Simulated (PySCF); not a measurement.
## Cf⁵⁴⁺ (californium, charge +54) across methods

[Kr] 4d8, high-spin 3F determinant. Calculation: PySCF 2.14, in an uncontracted even-tempered set (18 s from 7.7 bohr⁻², ratio 2.5; 14 p from 10 bohr⁻², ratio 2.5; 8 d from 10 bohr⁻², ratio 2.5; 4 f from 47 bohr⁻², ratio 2.7; 3 g from 70 bohr⁻², ratio 2.7); scalar relativity by spin-free X2C-1e.

```
method   E (hartree)  mean ε 4p β (eV)  mean ε 4d α (eV)  mean ε 4d β (eV)  Σ⟨r²⟩ (bohr²)   ⟨S²⟩
   UHF  -30816.93195           -3812.1           -3382.6           -3374.0          1.879  2.000
   PBE     -30823.69           -3756.0           -3340.8           -3334.6          1.878  2.000
  PBE0     -30822.68           -3770.7           -3351.8           -3345.0          1.878  2.000
r2SCAN     -30822.64           -3762.4           -3344.2           -3337.3          1.879  2.000
   LDA     -30803.98           -3754.9           -3340.0           -3333.7          1.879  2.000
```

Spin-orbit coupling is strong in this species (close to jj coupling), so the high-spin LS determinant is a model state, not a physical level.
